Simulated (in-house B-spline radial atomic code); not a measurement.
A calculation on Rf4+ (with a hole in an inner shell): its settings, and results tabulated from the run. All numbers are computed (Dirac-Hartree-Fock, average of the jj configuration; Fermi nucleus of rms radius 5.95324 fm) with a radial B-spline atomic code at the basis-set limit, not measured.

In the input, a minus or plus after the letter marks the j = l - 1/2 or j = l + 1/2 subshell.

Command:
```bash
python run_scf.py task.json out
```
Settings (nuclear radius in fm, mass in u):
```
Z                104
configuration    1s2 2s2 2p-1 2p+4 3s2 3p6 3d10 4s2 4p6 4d10 4f14 5s2 5p6 5d10 5f14 6s2 6p6 7s1
hamiltonian      dirac
method           hf
spin_polarised   False
nucleus          fermi
rms_radius       5.95324
atomic_mass      267.12179
speed_of_light   137.035999084
```

Output (hartree, bohr):
```
 radial grid: 77 intervals, B-splines of order 8, outer radius 52.1277 bohr

 iter        energy (Eh)    residual
    1      -37572.009106    3.36e+00
    2      -37576.757333    5.09e-01
    3      -37581.879181    9.07e-02
    4      -37581.977093    3.38e-02
    5      -37581.987348    7.78e-03
    6      -37581.987989    1.12e-03
    7      -37581.988005    6.19e-04
    8      -37581.988016    1.26e-04
    9      -37581.988016    4.04e-06
   10      -37581.988016    5.87e-07

 total energy                    -37581.98802
 kinetic                           49309.5574
 electron-nucleus                 -99978.2943
 electron-electron                 13086.7489

 first-order corrections (not in the total)
   Gaunt                            59.7768
   retardation                      -6.2683
   frequency dependence             -1.8658
   self-energy                      58.6569
   Uehling                         -18.0084
   Wichmann-Kroll                    1.0785
   recoil                            0.0445

 orbital      occ     eigenvalue          <r>       <r^2>       <1/r>       r_max    small
 1s1/2      2.000     -5838.6176    0.0112343 0.000180962     155.875    0.006356  1.71e-01
 2s1/2      2.000     -1163.2459    0.0460572  0.00259064     40.8411     0.03964  4.16e-02
 2p1/2      1.000     -1131.6251    0.0366389  0.00174009     40.8523     0.02709  4.18e-02
 2p3/2      4.000      -862.6078    0.0483649  0.00285539     26.4437     0.03758  3.35e-02
 3s1/2      2.000      -311.4492     0.120477   0.0167961      14.649      0.1126  1.46e-02
 3p1/2      2.000      -294.8135     0.112086   0.0148402     14.6723      0.1033  1.48e-02
 3p3/2      4.000      -230.7182     0.133179   0.0206778      10.718      0.1236  1.21e-02
 3d3/2      4.000      -205.2266     0.113945   0.0152491     10.6134     0.09395  1.20e-02
 3d5/2      6.000      -193.3220     0.119867   0.0167513     9.94898     0.09913  1.15e-02
 4s1/2      2.000       -88.4485     0.258812   0.0757958     6.27193      0.2489  5.56e-03
 4p1/2      2.000       -80.5150     0.255068   0.0742545     6.18887      0.2437  5.50e-03
 4p3/2      4.000       -62.5043     0.293356   0.0978471     4.88148       0.281  4.56e-03
 4d3/2      4.000       -50.0477     0.285659   0.0940084     4.71014      0.2671  4.33e-03
 4d5/2      6.000       -46.8972     0.296476    0.101035     4.47416      0.2773  4.12e-03
 4f5/2      6.000       -30.2955     0.277121   0.0888549     4.24298      0.2293  3.76e-03
 4f7/2      8.000       -29.3806     0.282336   0.0920748     4.15277      0.2338  3.67e-03
 5s1/2      2.000       -23.0555     0.523527    0.306534     2.83921      0.5027  1.95e-03
 5p1/2      2.000       -19.5940     0.536668     0.32363     2.73351      0.5106  1.85e-03
 5p3/2      4.000       -14.7819     0.614731    0.424248     2.24249      0.5824  1.49e-03
 5d3/2      4.000        -9.6261     0.663892    0.500387     2.02667      0.6099  1.26e-03
 5d5/2      6.000        -8.8942      0.69007    0.540377      1.9307      0.6324  1.18e-03
 5f5/2      6.000        -2.8920     0.868431    0.888857     1.50138      0.7132  7.55e-04
 5f7/2      8.000        -2.7609     0.891913    0.938931     1.45952      0.7282  7.20e-04
 6s1/2      2.000        -5.0761      1.12717     1.41866     1.21078        1.04  5.08e-04
 6p1/2      2.000        -3.8538      1.21772      1.6622     1.11016       1.107  4.39e-04
 6p3/2      4.000        -2.9407      1.44331     2.33157    0.897334       1.299  3.08e-04
 7s1/2      1.000        -1.5245      2.57759     7.34596    0.495255       2.395  1.03e-04
```

Cost of the run: 1.9 s on 1 thread of Arm Neoverse V1, with other jobs on the host.

For the Dirac Hamiltonian the kinetic term is c α·p + (β - 1)c².
